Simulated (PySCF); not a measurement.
Unrelated species, one level of theory. Computed, not measured: TDDFT PBE0/def2-SVPD, vertical, gas phase, core orbitals frozen in the response in PySCF. Geometries: GFN2-xTB; one conformer of each isolated species. Triplets are in the Tamm–Dancoff approximation. Ions are computed without counter-ions or solvent.

**Question.** Rank by computed HOMO energy, lowest first.
A. `FC(F)(F)c1ccpcc1`
B. `C=C[C@@H](CF)[SiH2][PH3+]`
C. `O=COC1=COCCC1`
D. `C=C[C@@H]1OC[C@@H]1C(=O)O`
E. `C[Si@@H]([PH3+])C(F)(F)F`
F. `CC1=COC=C(CO)O1`

**Answer.** E (-13.97 eV), B (-11.41 eV), A (-7.75 eV), D (-7.54 eV), C (-6.42 eV), F (-5.57 eV).

```json
{"SMILES": "C[Si@@H]([PH3+])C(F)(F)F", "HOMO (eV)": "-13.97", "gap (eV)": "8.22", "first f ≥ 0.01 (nm)": "161", "T1 (eV)": "6.45", "f (S1)": "0.005", "LUMO (eV)": "-5.76", "S1 mainly": "H→L (96%)"}
{"SMILES": "C=C[C@@H](CF)[SiH2][PH3+]", "HOMO (eV)": "-11.41", "gap (eV)": "6.28", "first f ≥ 0.01 (nm)": "234", "T1 (eV)": "4.19", "f (S1)": "0.011", "LUMO (eV)": "-5.13", "S1 mainly": "H→L (99%)"}
{"SMILES": "FC(F)(F)c1ccpcc1", "HOMO (eV)": "-7.75", "gap (eV)": "5.57", "first f ≥ 0.01 (nm)": "258", "T1 (eV)": "3.17", "f (S1)": "0.016", "LUMO (eV)": "-2.18", "S1 mainly": "H-1→L (99%)"}
{"SMILES": "C=C[C@@H]1OC[C@@H]1C(=O)O", "HOMO (eV)": "-7.54", "gap (eV)": "7.25", "first f ≥ 0.01 (nm)": "176", "T1 (eV)": "4.42", "f (S1)": "0.001", "LUMO (eV)": "-0.29", "S1 mainly": "H-2→L (78%)"}
{"SMILES": "O=COC1=COCCC1", "HOMO (eV)": "-6.42", "gap (eV)": "6.11", "first f ≥ 0.01 (nm)": "237", "T1 (eV)": "3.93", "f (S1)": "0.141", "LUMO (eV)": "-0.32", "S1 mainly": "H→L (97%)"}
{"SMILES": "CC1=COC=C(CO)O1", "HOMO (eV)": "-5.57", "gap (eV)": "5.56", "first f ≥ 0.01 (nm)": "251", "T1 (eV)": "3.19", "f (S1)": "0.004", "LUMO (eV)": "-0.01", "S1 mainly": "H→L (99%)"}
```

H and L stand for HOMO and LUMO.

- `C[Si@@H]([PH3+])C(F)(F)F`: Löwdin shares by element: HOMO fluorine 29% or more, carbon 21% or more, silicon 20% (atoms not listed hold the other 29%); LUMO silicon 36%, phosphorus 24%, hydrogen 17% or more (atoms not listed hold the other 23%).
- `C=C[C@@H](CF)[SiH2][PH3+]`: Löwdin shares by element: HOMO carbon 79% or more, silicon 6% (atoms not listed hold the other 16%); LUMO silicon 33%, phosphorus 26%, hydrogen 21% or more (atoms not listed hold the other 19%).
- `FC(F)(F)c1ccpcc1`: Löwdin shares by element: HOMO carbon 49% or more, phosphorus 30% (atoms not listed hold the other 22%); LUMO carbon 44% or more, phosphorus 35% (atoms not listed hold the other 21%).
- `C=C[C@@H]1OC[C@@H]1C(=O)O`: Löwdin shares by element: HOMO carbon 40% or more, oxygen 33% or more (atoms not listed hold the other 27%); LUMO carbon 38% or more, oxygen 37% or more (atoms not listed hold the other 25%).
- `O=COC1=COCCC1`: Löwdin shares by element: HOMO carbon 48% or more, oxygen 34% or more (atoms not listed hold the other 18%); LUMO carbon 40% or more, oxygen 39% or more (atoms not listed hold the other 21%).
- `CC1=COC=C(CO)O1`: Löwdin shares by element: HOMO oxygen 43% or more, carbon 25% or more (atoms not listed hold the other 32%); LUMO carbon 67% or more (atoms not listed hold the other 33%).

Run times: 6 timed runs behind this (TDDFT PBE0/def2-SVPD; inputs of 14 to 18 atoms) took 35 to 62 s of wall time each (median 42 s), on one thread of various Arm Neoverse and Intel Xeon processors (where recorded). Some hosts were shared with other jobs, which can slow a run.
